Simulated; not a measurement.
Reactions of C2H7FSSi (`C[SiH](S)CF`).

Isolated molecules relaxed with PBE0-D4/def2-TZVP; ΔE leaves out vibrations. CBS: MP2 limit from def2 TZ/QZ plus the TZ coupled-cluster correction, frozen cores. This one scheme is used for every species. DFT in def2-TZVPP. B3LYP here is the variant with VWN-RPA as its local correlation; programs differ in this. Triplets are unrestricted, without spin–orbit coupling. Elements past krypton have def2 core potentials. For Br, Ga, I outer-core shells are correlated without core-valence functions, which leaves a few kJ/mol of doubt a bond. Scalar relativity is left out up to krypton. Each species was taken in one conformer, which may not be the lowest.

| reaction | B3LYP-D4 (kcal/mol) | ωB97M-V (kcal/mol) | ωB97X-V (kcal/mol) | CCSD/CBS(def2) (kcal/mol) |
| --- | --- | --- | --- | --- |
| `C[SiH](S)CF` + BH₃ → `B[SiH](C)CF` + H₂S | 20.0 | 20.7 | 19.8 | 20.1 |
| `C[SiH](S)CF` + `[F][Ga]([SiH3])[Cl]` → `FC[SiH2]S` + `C[SiH2][Ga]([F])[Cl]` | 1.5 | 1.8 | 1.8 | 1.7 |
| `C[SiH](S)CF` → `C[SiH2]C(F)S` | 23.6 | 23.9 | 23.7 | 24.8 |
| `C[SiH](S)CF` + HCl → `FC[SiH](S)Cl` + CH₄ | -23.8 | -23.3 | -23.2 | -23.1 |
| `C[SiH](S)CF` + HI → `C[SiH](I)CF` + H₂S | -7.2 | -7.3 | -7.3 | -8.5 |
| `C[SiH](S)CF` + `[OH][Al]([OH])[Br]` → `C[O][Al]([OH])[Br]` + `FC[SiH2]S` | 24.3 | 26.0 | 24.5 | 26.1 |
| `C[SiH](S)CF` → `C[Si](C)(F)S` | -60.4 | -61.6 | -60.3 | -63.1 |
| `C[SiH](S)CF` → `[CH2]` (triplet) + `FC[SiH2]S` | 114.1 | 116.9 | 118.1 | 113.3 |
| `C[SiH](S)CF` + silanol → `C[SiH](S)O[SiH3]` + fluoromethane | -33.8 | -32.5 | -32.6 | -33.9 |
| `C[SiH](S)CF` + `OC(F)(F)N[SiH3]` → `FC[SiH]([SiH3])S` + `CNC(O)(F)F` | 29.2 | 31.2 | 28.9 | 30.2 |

Give the CCSD(T)/CBS values in the same order. (Best estimate.)

The program gave: 20.3, 1.8, 24.2, -23.0, -8.4, 26.6, -62.9, 116.1, -33.4, 29.8 kcal/mol.

Largest T1 diagnostic: 0.013, for `[F][Ga]([SiH3])[Cl]`.

Wall-clock times of runs on species here (2 to 13 atoms): PBE0-D4/def2-TZVPP single point (23 runs), 0.2 to 6.5 s each on 2 to 4 threads; PBE0-D4/def2-TZVP vibrational analysis (19 runs), 1.5 s to 3.7 min each on 2 to 4 threads, plus one NVIDIA H100 GPU for one of the runs. They ran on various AMD EPYC, Arm Neoverse and Intel Xeon processors (where recorded). Some hosts and some GPUs were shared, and the program was a development build.
